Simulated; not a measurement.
Harmonic frequencies (cm⁻¹) at PBE0-D4/def2-TZVP from the program: 142, 201, 290, 552, 634, 908, 951, 1046, 1136, 1168, 1179, 1188, 1199, 1369, 1465, 1480, 1500, 2453, 2523, 2556, 3068, 3156, 3191, 3840.

Which molecule is it?
A. `[BH3-][OH+]C`
B. `[OH][Al-]([OH])([OH])[OH2+]`
C. `[SiH3][OH+][InH3-]`
D. `C[OH+][AlH3-]`

A.

Wall times of runs on species here: PBE0-D4/def2-TZVP vibrational analysis (4 runs), 47 s to 2.8 min each. They ran on 2 to 4 threads of Arm Neoverse V1 or Arm Neoverse V2 (where recorded). Some shared hosts; development build.
